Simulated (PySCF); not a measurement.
Several molecules and their computed UV-vis stick spectra, shuffled. Method used: TDDFT wB97X-D/def2-SVPD, vertical, gas phase, core orbitals frozen in the response (PySCF 2.14.0, density-fitted response routines). Geometries: GFN2-xTB; one conformer of each isolated species. Triplets are in the Tamm–Dancoff approximation.

A. `CCC1=NN=CO1`
B. `[SiH3]N([SiH3])c1cccs1`
C. `C#C/C=C(/F)C#CC(F)F`
D. `[H]/N=C(\C=C)C(N)=O`
E. `CCCn1cpcn1`

Lowest singlet levels (six at most, fewer where fewer were computed) with oscillator strengths:

1. 4.86 eV (f 0.002); 5.11 eV (f 0.204); 5.50 eV (f 0.002); 5.94 eV (f 0.001); 6.03 eV (f 0.015); 6.23 eV (f 0.004); T1 3.58 eV
2. 4.74 eV (f 0.374); 5.02 eV (f 0.000); 5.37 eV (f 0.000); 5.47 eV (f 0.000); 6.17 eV (f 0.031); 6.34 eV (f 0.000); T1 2.82 eV
3. 3.87 eV (f 0.000); 5.12 eV (f 0.002); 5.22 eV (f 0.035); 5.61 eV (f 0.189); 6.52 eV (f 0.000); 7.32 eV (f 0.000); T1 3.27 eV
4. 5.88 eV (f 0.000); 6.83 eV (f 0.242); 6.93 eV (f 0.016); 7.51 eV (f 0.000); 7.85 eV (f 0.046); 7.96 eV (f 0.005); T1 4.77 eV
5. 5.70 eV (f 0.167); 5.87 eV (f 0.010); 6.07 eV (f 0.017); 6.35 eV (f 0.000); 6.50 eV (f 0.002); 6.77 eV (f 0.101); T1 3.97 eV

Question: Which spectrum belongs to which structure?

Answer: 1 = B, 2 = C, 3 = D, 4 = A, 5 = E.
- A: S1 at 5.88 eV, HOMO-1→LUMO (82%), HOMO→LUMO (13%); Löwdin shares by element: HOMO nitrogen 45%, carbon 39% or more (atoms not listed hold the other 16%); LUMO carbon 39% or more, oxygen 19%, nitrogen 13% or more (atoms not listed hold the other 29%); HOMO -9.81 and LUMO 1.38 eV.
- B: S1 at 4.86 eV, HOMO→LUMO (81%); Löwdin shares by element: HOMO carbon 52% or more, nitrogen 22% (atoms not listed hold the other 26%); LUMO silicon 29%, sulfur 24%, hydrogen 7% or more (atoms not listed hold the other 41%); HOMO -7.63 and LUMO 1.47 eV.
- C: S1 at 4.74 eV, HOMO→LUMO (93%); Löwdin shares by element: HOMO carbon 70% or more (atoms not listed hold the other 30%); LUMO carbon 65% or more (atoms not listed hold the other 35%); HOMO -9.05 and LUMO -0.61 eV; point group Cs, 4 of its 6 listed states under f = 0.0005.
- D: S1 at 3.87 eV, HOMO→LUMO (92%); Löwdin shares by element: HOMO oxygen 49%, carbon 17% or more, nitrogen 17% or more (atoms not listed hold the other 17%); LUMO carbon 51% or more, nitrogen 24% or more (atoms not listed hold the other 25%); HOMO -9.37 and LUMO -0.50 eV.
- E: S1 at 5.70 eV, HOMO→LUMO (87%); Löwdin shares by element: HOMO phosphorus 39%, carbon 32% or more, nitrogen 13% or more (atoms not listed hold the other 16%); LUMO carbon 35% or more, phosphorus 32%, nitrogen 16% or more (atoms not listed hold the other 17%); HOMO -8.59 and LUMO 1.23 eV.
B and C have S1 within 0.12 eV of each other; their strongest listed levels stand at 5.11 eV (f 0.204) and 4.74 eV (f 0.374).

Cost: 5 timed runs behind this (TDDFT wB97X-D/def2-SVPD; inputs of 13 to 17 atoms) took 35 s to 1.8 min of wall time each (median 66 s), on one thread of Arm Neoverse N1 or Arm Neoverse V1 (where recorded). Some hosts were shared, so the times are rough.
